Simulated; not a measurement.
A set of 12 reactions (ligand exchange), with CCSD(T)/CBS values in kJ/mol:

```json
{"reaction": "`CBNC=[Se]` + `O=CO` → `CBOC=O` + `NC=[Se]`", "ΔE": "9.3"}
{"reaction": "`N=C(S)[SiH2]O` + `O[Si](O)(O)O` → `O[SiH2]O[Si](O)(O)O` + `N=CS`", "ΔE": "-125.1"}
{"reaction": "`O[SiH](O)N[Si](F)(F)F` + HBr → `O[SiH](O)Br` + `N[Si](F)(F)F`", "ΔE": "-24.0"}
{"reaction": "`BN[Si](C)(O)F` + CH₃NH₂ → `BNC` + `C[Si](N)(O)F`", "ΔE": "-20.8"}
{"reaction": "`C[SiH2]BN` + `S[SiH2][GaH2]` → `C[SiH2]S[SiH2][GaH2]` + `BN`", "ΔE": "-95.9"}
{"reaction": "`N[SiH](F)CCl` + `OCF` → `N[SiH](F)OCF` + `CCl`", "ΔE": "-113.7"}
{"reaction": "`C[SiH](F)N=C=O` + `N[SiH3]` → `C[SiH](F)N[SiH3]` + `N=C=O`", "ΔE": "25.7"}
{"reaction": "`[SiH3]CC[SiH3]` + `[OH][Ga]([OH])[F]` → `[OH][Ga]([F])[O][SiH3]` + `CC[SiH3]`", "ΔE": "-106.4"}
{"reaction": "`[SiH3]OP` + H₂Se → `P[SeH]` + `O[SiH3]`", "ΔE": "-30.3"}
{"reaction": "`C[SiH2]/C(F)=C\\F` + H–F → `C[SiH2]F` + `F/C=C/F`", "ΔE": "-132.0"}
{"reaction": "`NC(=O)[SiH3]` + `BO` → `BO[SiH3]` + `NC=O`", "ΔE": "-98.1"}
{"reaction": "`C[S][Mg][O][SiH3]` + `NN` → `NN[SiH3]` + `C[S][Mg][OH]`", "ΔE": "84.5"}
```

Gas-phase electronic energies from the program, PBE0-D4/def2-TZVP geometries. CCSD(T)/CBS adds triple-zeta CCSD(T) − MP2 to the extrapolated MP2 energy (def2 sets, frozen cores). This one scheme is used for every species. Double bonds are as drawn, so ΔE can hold a change between cis and trans. DFT in def2-TZVPP. B3LYP here is the variant with VWN-RPA as its local correlation; programs differ in this. For Br, Ga, Mg, Se outer-core shells are correlated without core-valence functions, which leaves a few kJ/mol of doubt a bond. Scalar relativity is left out up to krypton. Each species was taken in one conformer, which may not be the lowest.

(1) Give the mean, mean absolute and largest difference (level minus CCSD(T)/CBS, kJ/mol) for: r2SCAN-D4, PBE0-D4, B2PLYP, PBE, r2SCAN, PBE0, B3LYP, HF/def2-TZVPP, MP2/def2-TZVPP, CCSD/def2-TZVPP, HF/def2-QZVPP, HF/CBS(def2), MP2/CBS(def2), CCSD/CBS(def2). (An estimate is asked.)

The largest T1 diagnostic in the set is 0.018, for `N=C=O` (customary mark 0.02).

CCSD(T)/CBS is a level of theory with its own doubt, and the functionals carry their triple-zeta basis error, so these figures describe this set and don't rank the functionals.

## Answers

(1) The program gave:
```csv
level,mean,mean absolute,largest
r2SCAN-D4,-0.5,2.6,-5.0
PBE0-D4,2.1,5.4,8.8
B2PLYP,-1.5,4.4,-10.0
PBE,4.1,10.1,21.1
r2SCAN,-0.7,3.4,6.5
PBE0,1.7,6.4,15.1
B3LYP,-1.0,6.2,21.0
HF/def2-TZVPP,-7.2,17.5,-30.6
MP2/def2-TZVPP,-1.3,2.3,-7.9
CCSD/def2-TZVPP,-0.2,4.3,7.4
HF/def2-QZVPP,-7.6,18.5,-32.9
HF/CBS(def2),-7.7,18.6,-33.2
MP2/CBS(def2),-2.2,3.0,-12.3
CCSD/CBS(def2),-1.2,2.7,-4.8
```

Wall-clock times of runs on species here (2 to 14 atoms): PBE0-D4/def2-TZVPP single point (48 runs), 0.15 to 6.5 s each on 2 to 4 threads, plus one NVIDIA H100 GPU for 4 of the runs; CCSD(T)/def2-TZVPP single point (48 runs), 0.25 s to 10 min each on 2 to 4 threads, plus one NVIDIA H100 GPU for 8 of the runs; MP2/def2-QZVPP single point (34 runs), 3.4 to 40 s each on 2 to 4 threads, plus one NVIDIA H100 GPU for 5 of the runs; PBE0-D4/def2-TZVP vibrational analysis (39 runs), 1.2 s to 7.5 min each on 2 to 4 threads, plus one NVIDIA H100 GPU for 3 of the runs. They ran on various AMD EPYC, Arm Neoverse and Intel Xeon processors (where recorded). Some hosts and some GPUs were shared, so the times are rough. The program was a development build.
